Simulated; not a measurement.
Steps of a relaxation of C3H6BIn, SMILES `[InH2][BH]C1=CC1` with RKS PBE0-D4/def2-TZVP.

```sh
$ dft run in.yaml --threads 4 --pin off --events-out ev --progress --plain --max-ram 10444MiB
```

```yaml
crystal:
  periodic: [false, false, false]
  atoms:
    - {symbol: In, position_ang: [-1.968050, -0.230790, -0.902560]}
    - {symbol: B, position_ang: [-0.453060, -1.299330, 0.482040]}
    - {symbol: C, position_ang: [0.561590, -0.305330, 0.825830]}
    - {symbol: C, position_ang: [1.271960, 0.694750, 1.305060]}
    - {symbol: C, position_ang: [1.493790, 0.503310, -0.130240]}
    - {symbol: H, position_ang: [-2.465100, 1.460840, -0.746850]}
    - {symbol: H, position_ang: [-2.823600, -0.926910, -2.300800]}
    - {symbol: H, position_ang: [-0.457220, -2.444230, 0.710270]}
    - {symbol: H, position_ang: [1.419870, 1.374090, 2.107220]}
    - {symbol: H, position_ang: [1.049200, 1.193190, -0.855550]}
    - {symbol: H, position_ang: [2.370610, -0.019590, -0.494410]}
basis:
  gaussian: {orbitals: def2-TZVP}
hamiltonian: {xc: pbe0, dispersion: d4}
relax: {f_tol: 0.005, max_steps: 150}
```

Positions (Å) and forces (eV/Å) along the path, 13 of 38 steps:

```xyz
11
step=1 energy=-9051.5409 eV
In   -1.968   -0.231   -0.903   -0.428    0.055   -0.309
B    -0.453   -1.299    0.482   -0.537    0.660   -0.621
C     0.562   -0.305    0.826    0.805    0.802    0.921
C     1.272    0.695    1.305   -0.348   -1.165   -1.080
C     1.494    0.503   -0.130   -0.022    0.242    0.073
H    -2.465    1.461   -0.747    0.193   -0.293    0.122
H    -2.824   -0.927   -2.301    0.291    0.028    0.316
H    -0.457   -2.444    0.710    0.058   -0.580    0.197
H     1.420    1.374    2.107   -0.089    0.352    0.440
H     1.049    1.193   -0.856    0.015    0.027    0.007
H     2.371   -0.020   -0.494    0.062   -0.127   -0.066
11
step=2 energy=-9051.5950 eV
In   -2.088   -0.254   -0.952    0.260    0.146   -0.013
B    -0.513   -1.193    0.402   -0.163    0.038   -0.010
C     0.563   -0.272    0.811   -0.004    0.208    0.303
C     1.308    0.678    1.311   -0.026   -0.414   -0.469
C     1.533    0.521   -0.125    0.080    0.130   -0.081
H    -2.418    1.417   -0.595   -0.207   -0.065   -0.123
H    -2.753   -1.109   -2.306   -0.083    0.124    0.046
H    -0.577   -2.348    0.664    0.182   -0.211    0.132
H     1.445    1.356    2.130   -0.077    0.076    0.142
H     1.122    1.252   -0.833    0.051   -0.053    0.054
H     2.378   -0.049   -0.508   -0.013    0.019    0.019
11
step=7 energy=-9051.6704 eV
In   -2.109   -0.222   -0.941   -0.085    0.076   -0.031
B    -0.554   -1.115    0.454   -0.083    0.044   -0.021
C     0.554   -0.220    0.834    0.214    0.072   -0.025
C     1.405    0.653    1.293   -0.155   -0.025    0.045
C     1.589    0.478   -0.141   -0.023   -0.049   -0.007
H    -2.970    1.247   -0.544    0.043   -0.149   -0.041
H    -2.509   -0.956   -2.473    0.037    0.075    0.089
H    -0.589   -2.265    0.779    0.027   -0.012    0.006
H     1.577    1.330    2.114    0.031   -0.012   -0.037
H     1.237    1.242   -0.842    0.019   -0.038    0.006
H     2.369   -0.172   -0.533   -0.027    0.018    0.015
11
step=10 energy=-9051.6924 eV
In   -2.197   -0.234   -0.890    0.171    0.239   -0.168
B    -0.588   -1.046    0.479   -0.133   -0.093   -0.050
C     0.547   -0.172    0.829    0.034    0.090   -0.044
C     1.415    0.695    1.257   -0.033    0.044   -0.049
C     1.639    0.404   -0.156   -0.021   -0.023    0.008
H    -3.322    0.994   -0.386   -0.032   -0.150   -0.023
H    -2.233   -0.670   -2.585   -0.067    0.011    0.186
H    -0.623   -2.194    0.809    0.053   -0.043    0.057
H     1.615    1.406    2.042    0.034   -0.027    0.008
H     1.339    1.119   -0.929    0.013   -0.077    0.064
H     2.407   -0.302   -0.468   -0.018    0.029    0.011
11
step=12 energy=-9051.7256 eV
In   -2.188   -0.173   -0.881   -0.027    0.006    0.026
B    -0.605   -1.006    0.492    0.126   -0.110   -0.174
C     0.519   -0.106    0.835   -0.145    0.008    0.103
C     1.387    0.778    1.218    0.153   -0.066   -0.296
C     1.670    0.314   -0.152   -0.122    0.127    0.084
H    -3.563    0.695   -0.282   -0.018   -0.012   -0.010
H    -2.104   -0.343   -2.605   -0.002    0.013    0.015
H    -0.585   -2.172    0.787   -0.006    0.146    0.038
H     1.625    1.515    1.967    0.017   -0.056   -0.038
H     1.419    0.940   -1.018   -0.005   -0.102    0.156
H     2.425   -0.443   -0.360    0.029    0.045    0.095
11
step=13 energy=-9051.7336 eV
In   -2.203   -0.162   -0.877   -0.148    0.027   -0.040
B    -0.606   -0.992    0.477    0.121   -0.067   -0.050
C     0.515   -0.090    0.829   -0.140    0.018    0.091
C     1.386    0.796    1.201    0.135   -0.085   -0.292
C     1.689    0.289   -0.148   -0.054    0.113    0.045
H    -3.651    0.593   -0.256    0.131   -0.070   -0.066
H    -2.081   -0.238   -2.614   -0.018    0.028    0.112
H    -0.589   -2.150    0.799    0.001    0.123   -0.021
H     1.634    1.539    1.941   -0.001   -0.049   -0.031
H     1.455    0.887   -1.038    0.012   -0.102    0.173
H     2.452   -0.473   -0.315   -0.040    0.063    0.080
11
step=15 energy=-9051.7457 eV
In   -2.244   -0.151   -0.892   -0.125    0.018    0.006
B    -0.607   -0.953    0.429    0.090    0.028    0.028
C     0.493   -0.043    0.812   -0.041    0.103    0.073
C     1.375    0.841    1.160   -0.005   -0.036   -0.132
C     1.735    0.232   -0.123    0.119   -0.096   -0.042
H    -3.753    0.366   -0.174    0.152   -0.038   -0.121
H    -2.102   -0.017   -2.620   -0.045    0.017    0.098
H    -0.584   -2.098    0.778    0.021   -0.027   -0.038
H     1.629    1.609    1.871   -0.001   -0.029    0.013
H     1.556    0.763   -1.065    0.028   -0.096    0.132
H     2.502   -0.550   -0.176   -0.193    0.156   -0.017
11
step=18 energy=-9051.7772 eV
In   -2.272   -0.151   -0.891   -0.018    0.003   -0.014
B    -0.576   -0.866    0.397    0.137   -0.021   -0.053
C     0.419    0.106    0.872    0.017   -0.041    0.092
C     1.375    0.942    1.122    0.094   -0.141    0.020
C     1.702    0.162   -0.078   -0.140    0.069   -0.053
H    -3.837    0.159   -0.209   -0.003   -0.001   -0.004
H    -2.140    0.141   -2.592    0.004    0.004   -0.004
H    -0.407   -2.032    0.636   -0.004    0.112    0.016
H     1.778    1.622    1.854   -0.054    0.007   -0.087
H     1.555    0.591   -1.069    0.006   -0.010    0.032
H     2.403   -0.673   -0.042   -0.041    0.018    0.056
11
step=23 energy=-9051.8863 eV
In   -2.065   -0.180   -0.914   -0.113    0.362   -0.003
B    -0.377   -0.766    0.455    0.200    0.020    0.170
C     0.362    0.226    1.278   -0.083   -0.180   -0.398
C     1.443    0.919    1.140    0.246    0.311    0.296
C     1.291    0.047   -0.068    0.084   -0.003    0.006
H    -3.746   -0.167   -0.455    0.094   -0.095   -0.046
H    -1.756    0.469   -2.517   -0.023   -0.128    0.115
H    -0.214   -1.938    0.667    0.044    0.116    0.061
H     2.110    1.672    1.564   -0.426   -0.462   -0.282
H     1.001    0.537   -0.998    0.076   -0.057    0.078
H     1.951   -0.819   -0.151   -0.100    0.116    0.003
11
step=30 energy=-9051.9231 eV
In   -2.071   -0.112   -0.895   -0.007    0.036   -0.020
B    -0.388   -0.775    0.449    0.002   -0.012    0.011
C     0.336    0.261    1.198    0.008   -0.007   -0.017
C     1.420    0.946    1.078   -0.014   -0.034   -0.008
C     1.330   -0.008   -0.071   -0.001    0.026    0.026
H    -3.742   -0.391   -0.513    0.032    0.004   -0.023
H    -1.764    0.759   -2.375   -0.024   -0.024    0.034
H    -0.242   -1.922    0.757    0.003   -0.001    0.005
H     2.050    1.717    1.476    0.009    0.013   -0.012
H     1.093    0.408   -1.048   -0.002   -0.002    0.005
H     1.977   -0.883   -0.056   -0.005    0.002   -0.001
11
step=31 energy=-9051.9234 eV
In   -2.068   -0.109   -0.893    0.013    0.026   -0.003
B    -0.388   -0.778    0.456    0.004   -0.010    0.004
C     0.339    0.259    1.202   -0.012   -0.009   -0.019
C     1.420    0.947    1.074   -0.003   -0.017   -0.001
C     1.328   -0.010   -0.071   -0.001    0.009    0.018
H    -3.739   -0.398   -0.526    0.009    0.000   -0.016
H    -1.756    0.774   -2.364   -0.017   -0.019    0.026
H    -0.242   -1.925    0.762   -0.001   -0.001    0.005
H     2.049    1.722    1.465    0.008    0.013   -0.008
H     1.080    0.400   -1.048    0.012    0.009   -0.002
H     1.978   -0.882   -0.057   -0.012    0.000   -0.004
11
step=35 energy=-9051.9241 eV
In   -2.062   -0.103   -0.883   -0.005    0.004   -0.005
B    -0.390   -0.783    0.471    0.004   -0.001   -0.003
C     0.338    0.266    1.197    0.007   -0.001   -0.006
C     1.419    0.951    1.055    0.003    0.011    0.015
C     1.324   -0.024   -0.074   -0.006   -0.007   -0.006
H    -3.733   -0.452   -0.578    0.006    0.002   -0.004
H    -1.743    0.855   -2.303   -0.004   -0.007    0.010
H    -0.248   -1.926    0.794   -0.001    0.005    0.001
H     2.046    1.740    1.425   -0.006   -0.007   -0.005
H     1.078    0.374   -1.056    0.001   -0.001    0.002
H     1.971   -0.897   -0.048    0.000    0.001    0.000
11
step=38 energy=-9051.9241 eV
In   -2.062   -0.103   -0.882    0.000   -0.001    0.001
B    -0.391   -0.783    0.472    0.002    0.002   -0.001
C     0.338    0.268    1.196    0.001   -0.001   -0.001
C     1.420    0.952    1.053   -0.002    0.002    0.002
C     1.324   -0.026   -0.074   -0.003   -0.004   -0.002
H    -3.732   -0.463   -0.588    0.000    0.000    0.000
H    -1.743    0.868   -2.292    0.000    0.000   -0.001
H    -0.250   -1.925    0.800    0.000   -0.001    0.000
H     2.046    1.742    1.419    0.002    0.000    0.000
H     1.078    0.370   -1.057    0.000    0.001    0.001
H     1.971   -0.899   -0.047    0.000    0.001    0.001
```

Run time 2.3 min (4 threads of an Arm Neoverse V2 on a shared host); peak host memory 0.62 GiB.
